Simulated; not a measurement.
Problem. Species: Bk18+. Configuration: [Xe] 4f14 5d10 6s1. Calculated with a radial shooting solver on a logarithmic mesh with Libxc functionals: non-relativistic Kohn-Sham, LDA (Slater exchange, Perdew-Wang correlation), spin-unpolarised, spherical densities, point nucleus; relativity is left out, which matters for an element this heavy. Some entries of the table are withheld. Estimate them.

orbital  occ.  eigenvalue (hartree)  <1/r> (bohr^-1)
1s          2             -4132.113            96.40
2s          2             -735.7663              (1)
2p          6                   (2)            22.97
3s          2             -198.7854            9.066
3p          6             -187.8553            9.037
3d         10             -167.3659            8.995
4s          2                   (3)            4.156
4p          6             -56.17088            4.086
4d         10             -46.53679            3.947
4f         14             -33.12905            3.736
5s          2             -23.21411            2.026
5p          6             -21.08202            1.951
5d         10                   (4)              (5)
6s          1             -11.74661            1.104

Solution. 
(1) 2s <1/r> (bohr^-1): 22.91
(2) 2p eigenvalue (hartree): -713.7307
(3) 4s eigenvalue (hartree): -61.31607
(4) 5d eigenvalue (hartree): -17.25310
(5) 5d <1/r> (bohr^-1): 1.795

The run behind this needed 0.13 s (wall time) on one thread (processor not recorded).
